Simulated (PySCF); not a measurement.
This PySCF input asks for the NMR shieldings of `Br[SiH2][Si@H]1C=CC1`, C3H7BrSi2; the geometry comes from GFN2-xTB.

```python
import basis_set_exchange as bse
import numpy as np
from pyscf import gto, dft
from pyscf.prop import nmr

atoms = """
Br    3.591029    1.706005   -0.133525
Si    2.088895    0.140229   -0.665686
Si    0.157389    0.559836    0.520760
C    -1.421925    0.779920   -0.494526
C    -1.942198   -0.384387   -0.103427
C    -0.946153   -0.991694    0.840112
H     2.806184   -1.096082   -0.357749
H     2.019911    0.258596   -2.120540
H     0.308350    1.445523    1.684976
H    -1.862087    1.497431   -1.167350
H    -2.882538   -0.837169   -0.382928
H    -1.339647   -1.111298    1.847803
H    -0.581599   -1.966423    0.514353
"""
names = dict.fromkeys(["Br", "Si", "C", "H"], "pcSseg-1")
basis = {el: gto.basis.parse(bse.get_basis(n, elements=[el], fmt="nwchem")) for el, n in names.items()}
mol = gto.M(atom=atoms, basis=basis, charge=0, verbose=0)
mf = dft.RKS(mol, xc="PBE0")
mf.grids.level = 2
mf.grids.alignment = dft.numint.BLKSIZE   # the property module wants whole blocks of grid points
mf.conv_tol = 1e-9
mf.kernel()

calc = nmr.RKS(mf)   # GIAO
C = mf.mo_coeff
Co = C[:, mf.mo_occ > 0]
resp = mf.gen_response(singlet=True, hermi=2)
def vind(x):   # induced exchange potential for any number of trial vectors
    d = np.einsum("pi,xij,qj->xpq", C, 2 * x.reshape(-1, C.shape[1], Co.shape[1]), Co, optimize=True)
    return np.einsum("xpq,pi,qj->xij", resp(d - d.transpose(0, 2, 1)), C, Co, optimize=True).ravel()
mo1, _ = nmr.rhf.solve_mo1(calc, with_cphf=vind)
sigma = calc.kernel(mo1)
for i, s in enumerate(sigma):   # ppm
    print("%2d %-2s %9.2f" % (i, mol.atom_pure_symbol(i), np.trace(s) / 3))
```

Question: What are the results?

Answer: 
```
 0 Br   2890.45
 1 Si    390.43
 2 Si    376.90
 3 C      44.03
 4 C      22.10
 5 C     166.36
 6 H      26.32
 7 H      26.23
 8 H      26.30
 9 H      25.55
10 H      24.51
11 H      29.66
12 H      29.91
```

These numbers come from an equivalent density-fitted implementation of the same equations, which agrees with the script to about 0.01 ppm for H and up to a few tenths of a ppm for heavy atoms, so last digits may differ.

Relativistic effects, spin–orbit coupling among them, are left out; they matter for Br and for the light atoms bonded to it.

Size and cost of the density-fitted run: 175 basis functions, 40 s wall time on 1 thread of an Arm Neoverse N1, shared host; peak memory 0.84 GiB.
